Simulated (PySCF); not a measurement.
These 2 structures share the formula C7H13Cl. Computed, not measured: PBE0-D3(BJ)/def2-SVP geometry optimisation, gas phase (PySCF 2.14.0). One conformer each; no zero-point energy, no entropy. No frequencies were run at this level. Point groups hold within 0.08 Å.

Question: Rank from lowest to highest electronic energy at this level (kJ/mol).
A. `[CH3:1][C@@H:2]1[CH2:3][CH2:4][CH2:5][CH2:6][C@@H:7]1[Cl:8]` with C1–C2–C3–C4 178°, C2–C3–C4–C5 55°, C3–C4–C5–C6 -54°, C4–C5–C6–C7 54°
B. `[CH3:1]/[CH:2]=[C:3](\[CH3:4])[C@H:5]([CH3:6])[CH2:7][Cl:8]` with C2–C3–C5–C6 -120°, C3–C5–C7–Cl8 -171°

Answer: A (0.0), B (115.7).

As drawn, the higher has a C=C bond outside aromatic rings, which the lower lacks.

```tsv
SMILES	E (Eh)	E rel (kJ/mol)	dipole (D)	point group	A, B, C (MHz)
C[C@@H]1CCCC[C@@H]1Cl	-733.99421	0.0	1.90	C1	2024, 1665, 1168
C/C=C(\C)[C@H](C)CCl	-733.95015	115.7	2.19	C1	3225, 748.4, 708.8
```

Time and hardware: of two timed runs behind this (PBE0-D3(BJ)/def2-SVP geometry optimisation; inputs of 21 atoms), the shorter took 89 s of wall time and the longer 6 min, on one thread (processor not recorded).
